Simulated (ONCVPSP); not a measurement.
**Building the ONCV potential for Ra (LDA (Perdew-Zunger), scalar-relativistic).**

The input file (ONCVPSP 4.0.1):

```
# ATOM AND REFERENCE CONFIGURATION
# atsym  z   nc   nv     iexc    psfile
  Ra 88.00   15    1        3      upf
#
#   n    l    f
    1    0    2.00
    2    0    2.00
    2    1    6.00
    3    0    2.00
    3    1    6.00
    3    2   10.00
    4    0    2.00
    4    1    6.00
    4    2   10.00
    4    3   14.00
    5    0    2.00
    5    1    6.00
    5    2   10.00
    6    0    2.00
    6    1    6.00
    7    0    1.50
#
# PSEUDOPOTENTIAL AND OPTIMIZATION
# lmax
    2
#
#   l,   rc,      ep,       ncon, nbas, qcut
    0    3.25    0.00    5    8    2.50
    1    2.80    0.24    5    8    2.80
    2    3.05    0.46    3    6    3.00
#
# LOCAL POTENTIAL
# lloc, lpopt,  rc(5),   dvloc0
    4    5    2.15    0.00
#
# VANDERBILT-KLEINMAN-BYLANDER PROJECTORs
# l, nproj, debl
    0    2    1.10
    1    2    1.50
    2    1    1.20
#
# MODEL CORE CHARGE
# icmod, fcfact, rcfact
    3    2.25    1.70
#
# LOG DERIVATIVE ANALYSIS
# epsh1, epsh2, depsh
   -2.00    5.00    0.02
#
# OUTPUT GRID
# rlmax, drl
    6.00    0.01
#
# TEST CONFIGURATIONS
# ncnf
    4
# nvcnf
#   n    l    f
    1
    7    0    2.00
#
    1
    7    0    1.00
#
    2
    7    0    1.00
    7    1    1.00
#
    2
    7    0    0.00
    6    2    1.00
#
```

Command:

```bash
oncvpsp.x < Ra.dat > Ra.out
```

Output (shortened: citation, most of the input echo, consistency checks and plot data are left out):

```
ONCVPSP  (Optimized Norm-Conservinng Vanderbilt PSeudopotential)
scalar-relativistic version 4.0.1

#   n    l    f        energy (Ha)
    1    0    2.00    -3.8281035E+03
    2    0    2.00    -7.0364579E+02
    2    1    6.00    -5.9284839E+02
    3    0    2.00    -1.7460520E+02
    3    1    6.00    -1.4349835E+02
    3    2   10.00    -1.1468104E+02
    4    0    2.00    -4.2882074E+01
    4    1    6.00    -3.2706881E+01
    4    2   10.00    -2.1859681E+01
    4    3   14.00    -1.0127062E+01
    5    0    2.00    -9.0153510E+00
    5    1    6.00    -5.9668563E+00
    5    2   10.00    -2.6463493E+00
    6    0    2.00    -1.3938515E+00
    6    1    6.00    -7.1359120E-01
    7    0    1.50    -2.0669369E-01

Reference configufation results
  iterations    23
  all-electron total energy (Ha)   -2.49614581D+04

Begin loop to  construct optimized pseudo wave functions
and semi-local pseudopoentials for all angular momenta

   Wellstate for l =  0  n =  9
     eigenvalue =   0.8933
     asymptotic potential =   1.3933
     half-point radius =  6.9021

Calculating optimized projector #   1

 for l=   0

    Fraction of norm inside rc  0.197242
    Optimizing pswf for qcut=   2.50 a_B^-1,  ecut=   3.12 Ha

optimize: ERROR ps0norm > uunorm, code will stop
```

The run stopped because the continuity conditions at rc already need more norm inside rc than the all-electron wave has, so norm conservation cannot be met.

The run took about 0.65 s on one core of a shared server CPU.
